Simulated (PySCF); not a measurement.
**A ladder of Hamiltonians for Fm⁸⁸⁺ (fermium, charge +88)**

Occupied: 1s1/2, 2s1/2, 2p1/2, 2p3/2, 3s1/2. Hartree-Fock calculated with PySCF 2.14 in an uncontracted even-tempered set (16 s from 18 bohr⁻², ratio 2.7; 14 p from 21 bohr⁻², ratio 2.7), Gaussian nucleus throughout. NR is non-relativistic, sf-X2C the spin-free one-electron X2C Hamiltonian, X2C adds the bare one-electron spin-orbit term, X2C-SNSO screens it by Boettger's factors, DC is four-component Dirac-Coulomb, and the Gaunt and Breit terms are added at first order (total energies over the DC spinors, levels after relaxing the spinors in that mean field). QED terms are absent. Levels marked empty are virtual spinors of this ion; the basis has s and p functions only, so 3d, which can lie below the n = 4 levels, is absent.

```
Hamiltonian  E (hartree)  E − E(DC) (hartree)  CPU seconds
         NR  -20072.2553            3190.9799          0.2
     sf-X2C  -23124.7118             138.5235         0.15
        X2C  -23249.1009              14.1344         0.15
   X2C-SNSO  -23243.2740              19.9612         0.15
         DC  -23263.2352               0.0000          7.5
   DC+Gaunt  -23221.8132              41.4221           13
   DC+Breit  -23225.2575              37.9777           38
```

```tsv
level (eV)	NR	sf-X2C	X2C	X2C-SNSO	DC	DC+Gaunt	DC+Breit
1s1/2	-129116.5	-152330.1	-152224.2	-152229.1	-152503.6	-151833.1	-151875.3
2s1/2	-29794.8	-36714.7	-36687.8	-36689.1	-36738.1	-36654.8	-36662.0
2p1/2	-29249.0	-31349.8	-35994.7	-35863.2	-35914.4	-35773.1	-35784.5
2p3/2	-29249.0	-31349.8	-29847.8	-29875.1	-29902.5	-29821.8	-29833.8
3s1/2	-12657.3	-14855.0	-14850.1	-14850.3	-14862.3	-14839.6	-14842.5
3p1/2 (empty)	-12330.7	-13190.9	-14449.4	-14414.7	-14428.5	-14392.2	-14396.4
3p3/2 (empty)	-12330.7	-13190.9	-12769.6	-12777.3	-12783.4	-12762.3	-12766.6
4s1/2 (empty)	-6896.8	-7781.4	-7779.6	-7779.6	-7784.0	-7775.7	-7777.0
```

```json
{"interval (eV)": "2p3/2 − 2p1/2", "X2C": "6147", "X2C-SNSO": "5988", "DC": "6012", "DC+Gaunt": "5951", "DC+Breit": "5951"}
{"interval (eV)": "3p3/2 − 3p1/2", "X2C": "1680", "X2C-SNSO": "1637", "DC": "1645", "DC+Gaunt": "1630", "DC+Breit": "1630"}
```

Weight of the small component: 1s1/2 0.155, 2s1/2 0.0380, 2p1/2 0.0380, 2p3/2 0.0313, 3s1/2 0.0150, 3p1/2 0.0148, 3p3/2 0.0130, 4s1/2 0.00727.

Koopmans' value for the highest occupied level at DC+Breit: 14842.5 eV, against an ionisation energy of 14800 ± 300 eV (theoretical estimate listed by NIST; NIST Atomic Spectra Database, ionization energies); the former lacks relaxation, correlation, QED and recoil.

The whole ladder took 61 s of wall time on 1 thread of Intel(R) Xeon(R) 6975P-C (shared host), launched as `OMP_NUM_THREADS=1 python relrun2.py TASK.json OUT` (a driver that calls PySCF for each Hamiltonian).
